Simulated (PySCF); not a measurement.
C2H5AlFN, singlet, at a GFN2-xTB geometry (such geometries of metal compounds can be far from the true shape); CAMB3LYP/6-31G, TDA run with PySCF.

The PySCF input:
```python
from pyscf import gto, scf, dft, tdscf

mol = gto.M(
    atom='''
Al   -1.075807   -0.028832   -1.182424
H    -1.329015   -1.250406   -2.079200
H    -2.227025    0.595130   -0.352749
F     0.081249    1.054930   -1.686691
C     1.405170   -0.097168    2.416501
C     0.615645   -0.441540    1.285086
N    -0.019462   -0.745248    0.380274
H     1.134322    0.905619    2.747513
H     2.459822   -0.113051    2.141100
H     1.227487   -0.807864    3.223631
''',
    basis='6-31g',
    charge=0,
    spin=0,
    verbose=4,
)

mf = dft.RKS(mol)
mf.xc = 'camb3lyp'
mf.kernel()
td = mf.TDA()
td.nstates = 5
td.conv_tol = 1e-3
td.kernel()
td.analyze()
```

It wrote (shortened):

```
PySCF version 2.14.0

[INPUT] verbose = 4
[INPUT] num. atoms = 10
[INPUT] num. electrons = 46
[INPUT] charge = 0
[INPUT] spin (= nelec alpha-beta = 2S) = 0
[INPUT] symmetry False subgroup None
[INPUT] Mole.unit = angstrom
[INPUT] Symbol           X                Y                Z      unit          X                Y                Z       unit  Magmom
[INPUT]  1 Al    -1.075807000000  -0.028832000000  -1.182424000000 AA   -2.032980592890  -0.054484583623  -2.234457523113 Bohr   0.0
[INPUT]  2 H     -1.329015000000  -1.250406000000  -2.079200000000 AA   -2.511474365439  -2.362924884513  -3.929118558196 Bohr   0.0
[INPUT]  3 H     -2.227025000000   0.595130000000  -0.352749000000 AA   -4.208467322560   1.124632708512  -0.666599000714 Bohr   0.0
[INPUT]  4 F      0.081249000000   1.054930000000  -1.686691000000 AA    0.153538357895   1.993528780587  -3.187384046769 Bohr   0.0
[INPUT]  5 C      1.405170000000  -0.097168000000   2.416501000000 AA    2.655386458455  -0.183620908072   4.566525069738 Bohr   0.0
[INPUT]  6 C      0.615645000000  -0.441540000000   1.285086000000 AA    1.163400439958  -0.834389673040   2.428460586513 Bohr   0.0
[INPUT]  7 N     -0.019462000000  -0.745248000000   0.380274000000 AA   -0.036777849836  -1.408314614880   0.718613712293 Bohr   0.0
[INPUT]  8 H      1.134322000000   0.905619000000   2.747513000000 AA    2.143557917069   1.711371883202   5.192047093682 Bohr   0.0
[INPUT]  9 H      2.459822000000  -0.113051000000   2.141100000000 AA    4.648389895180  -0.213635428108   4.046092605306 Bohr   0.0
[INPUT] 10 H      1.227487000000  -0.807864000000   3.223631000000 AA    2.319614251464  -1.526641705896   6.091779716658 Bohr   0.0

nuclear repulsion = 196.62281700985
number of shells = 37
number of NR pGTOs = 154
number of NR cGTOs = 59
basis = 6-31g
ecp = {}

******** <class 'pyscf.dft.rks.RKS'> ********
method = RKS
initial guess = minao
damping factor = 0
level_shift factor = 0
DIIS = <class 'pyscf.scf.diis.CDIIS'>
diis_start_cycle = 1
diis_space = 8
diis_damp = 0
SCF conv_tol = 1e-09
SCF conv_tol_grad = None
SCF max_cycles = 50
direct_scf = True
direct_scf_tol = 1e-13
XC library pyscf.dft.libxc version 7.1.2
    S. Lehtola, C. Steigemann, M. J. T. Oliveira, and M. A. L. Marques,  SoftwareX 7, 1–5 (2018)
XC functionals = camb3lyp
    T. Yanai, D. P. Tew, and N. C. Handy,  Chem. Phys. Lett. 393, 51 (2004)
radial grids:
    Treutler-Ahlrichs [JCP 102, 346 (1995); DOI:10.1063/1.469408] (M4) radial grids

becke partition: Becke, JCP 88, 2547 (1988); DOI:10.1063/1.454033
pruning grids: <function nwchem_prune>
grids dens level: 3
symmetrized grids: False
atomic radii adjust function: <function treutler_atomic_radii_adjust>
small_rho_cutoff = 0
Set gradient conv threshold to 3.16228e-05
Initial guess from minao.
tot grids = 124624
init E= -476.454854253363
  HOMO = -0.327605282195132  LUMO = -0.0208101899276021  gap/eV = 8.34832
cycle= 1 E= -475.98390818225  delta_E= 0.471  |g|= 0.768  |ddm|= 2.77
  HOMO = -0.196849376953967  LUMO = -0.0057320841333417  gap/eV = 5.20057
cycle= 2 E= -475.845993349285  delta_E= 0.138  |g|= 1.21  |ddm|= 1.49
  HOMO = -0.310146790746286  LUMO = -0.00025444666252783  gap/eV = 8.43260
cycle= 3 E= -476.105911320119  delta_E= -0.26  |g|= 0.111  |ddm|= 0.846
  HOMO = -0.314545126194848  LUMO = 0.00740188764888572  gap/eV = 8.76062
cycle= 4 E= -476.107447173894  delta_E= -0.00154  |g|= 0.0723  |ddm|= 0.111
  HOMO = -0.318440215721135  LUMO = 0.00997168463531506  gap/eV = 8.93654
cycle= 5 E= -476.108507027349  delta_E= -0.00106  |g|= 0.0061  |ddm|= 0.056
  HOMO = -0.318060126254529  LUMO = 0.00927887865983723  gap/eV = 8.90735
cycle= 6 E= -476.108516423088  delta_E= -9.4e-06  |g|= 0.00213  |ddm|= 0.00803
  HOMO = -0.31796084482171  LUMO = 0.00949331287317068  gap/eV = 8.91048
cycle= 7 E= -476.108517666936  delta_E= -1.24e-06  |g|= 0.000361  |ddm|= 0.00234
  HOMO = -0.318007318716709  LUMO = 0.00954301892066445  gap/eV = 8.91310
cycle= 8 E= -476.108517704076  delta_E= -3.71e-08  |g|= 0.000104  |ddm|= 0.000548
  HOMO = -0.318013155040971  LUMO = 0.00951613981983601  gap/eV = 8.91253
cycle= 9 E= -476.10851770768  delta_E= -3.6e-09  |g|= 1.51e-05  |ddm|= 0.000132
  HOMO = -0.318011185215569  LUMO = 0.00951921529557076  gap/eV = 8.91256
cycle= 10 E= -476.108517707898  delta_E= -2.18e-10  |g|= 4e-06  |ddm|= 4.21e-05
  HOMO = -0.318011164322207  LUMO = 0.0095193209961546  gap/eV = 8.91256
Extra cycle  E= -476.108517707909  delta_E= -1.15e-11  |g|= 3.43e-06  |ddm|= 9.02e-06
converged SCF energy = -476.108517707909

******** <class 'pyscf.tdscf.rks.TDA'> for <class 'pyscf.dft.rks.RKS'> ********
nstates = 5 singlet
deg_eia_thresh = 1.000e-03
wfnsym = None
conv_tol = 0.001
eigh lindep = 1e-12
eigh level_shift = 0
eigh max_cycle = 100

Excitation energies (eV)
[6.02167911 6.38051916 7.50325391 7.60676943 7.81998749]

** Singlet excitation energies and oscillator strengths **
Excited State   1:      6.02168 eV    205.90 nm  f=0.0045
      23 -> 24        0.68507
      23 -> 25       -0.13436
Excited State   2:      6.38052 eV    194.32 nm  f=0.0486
      23 -> 24        0.13675
      23 -> 25        0.68031
Excited State   3:      7.50325 eV    165.24 nm  f=0.0098
      22 -> 24       -0.23810
      23 -> 26       -0.53328
      23 -> 27        0.36910
Excited State   4:      7.60677 eV    162.99 nm  f=0.0255
      22 -> 24       -0.61136
      22 -> 25        0.15959
      23 -> 26        0.22398
Excited State   5:      7.81999 eV    158.55 nm  f=0.0097
      17 -> 25        0.24103
      18 -> 24        0.25464
      18 -> 25        0.11701
      19 -> 25        0.10616
      20 -> 24        0.10141
      21 -> 24       -0.15959
      21 -> 25       -0.25869
      22 -> 24       -0.17756
      22 -> 25       -0.43660

** Transition electric dipole moments (AU) **
state          X           Y           Z        Dip. S.      Osc.
  1        -0.1383      0.0287     -0.1028      0.0305      0.0045
  2        -0.4686      0.0822     -0.2904      0.3107      0.0486
  3        -0.0359      0.1488      0.1730      0.0534      0.0098
  4         0.3310     -0.0543      0.1567      0.1371      0.0255
  5         0.1253     -0.1345      0.1300      0.0507      0.0097

** Transition velocity dipole moments (imaginary part, AU) **
state          X           Y           Z        Dip. S.      Osc.
  1        -0.0296      0.0231      0.0071      0.0015      0.0044
  2        -0.0537      0.0068     -0.0396      0.0045      0.0128
  3         0.0008      0.0420      0.0491      0.0042      0.0101
  4         0.0884     -0.0094      0.0404      0.0095      0.0228
  5         0.0261     -0.0328      0.0223      0.0023      0.0052

** Transition magnetic dipole moments (imaginary part, AU) **
state          X           Y           Z
  1        -0.2224      0.0533     -0.1920
  2         0.2247      0.0481      0.2733
  3        -1.0298     -0.5221      0.0095
  4         0.4882      0.3826     -0.1317
  5         0.2939     -0.1308     -0.1112
```
